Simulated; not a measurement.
The numbers below are computed, except where a source is named.
Species: Pt II. Configuration: [Xe] 4f14 5d9 (the NIST ground configuration). Level of theory: scalar-relativistic Kohn-Sham, RPBE, spin-unpolarised, spherical densities, finite nucleus; Fermi nuclear charge, rms radius 5.427 fm (a radial shooting solver on a logarithmic mesh with Libxc functionals).

Local quantities along the radius. ELF = 1/(1 + alpha^2) is the electron localisation function; alpha = (tau - tau_W)/tau_unif compares the Pauli kinetic energy density with that of the uniform gas. tau is taken from the large components.

| r (bohr) | ELF | alpha |
|---|---|---|
| 0.001769 | 0.999 | 0.02765 |
| 0.00236 | 0.999 | 0.03229 |
| 0.003147 | 0.998 | 0.03982 |
| 0.004198 | 0.997 | 0.05258 |
| 0.005599 | 0.994 | 0.07568 |
| 0.007527 | 0.985 | 0.1230 |
| 0.01004 | 0.952 | 0.2238 |
| 0.01339 | 0.827 | 0.4567 |
| 0.01786 | 0.532 | 0.9372 |
| 0.02382 | 0.336 | 1.407 |
| 0.03177 | 0.438 | 1.133 |
| 0.04237 | 0.680 | 0.6854 |
| 0.05652 | 0.729 | 0.6100 |
| 0.07538 | 0.493 | 1.014 |
| 0.1005 | 0.359 | 1.336 |
| 0.1341 | 0.630 | 0.7661 |
| 0.1788 | 0.687 | 0.6750 |
| 0.2385 | 0.316 | 1.473 |
| 0.3182 | 0.471 | 1.059 |
| 0.4243 | 0.717 | 0.6279 |
| 0.566 | 0.529 | 0.9444 |
| 0.7609 | 0.323 | 1.449 |
| 1.015 | 0.586 | 0.8402 |
| 1.354 | 0.617 | 0.7884 |
| 1.805 | 0.406 | 1.211 |
| 2.408 | 0.194 | 2.041 |
| 3.212 | 0.059 | 3.996 |
| 4.284 | 0.009 | 10.57 |
| 5.713 | 0.000 | 46.13 |

On this mesh the ELF has minima near r = 0.024, 0.10, 0.28, 0.76 bohr, which separate the shells, and maxima near 0.049 (0.74), 0.15 (0.71), 0.42 (0.72), 1.2 (0.65).

Cost: the calculation behind this needed 0.15 s (wall time) on one thread (processor not recorded).
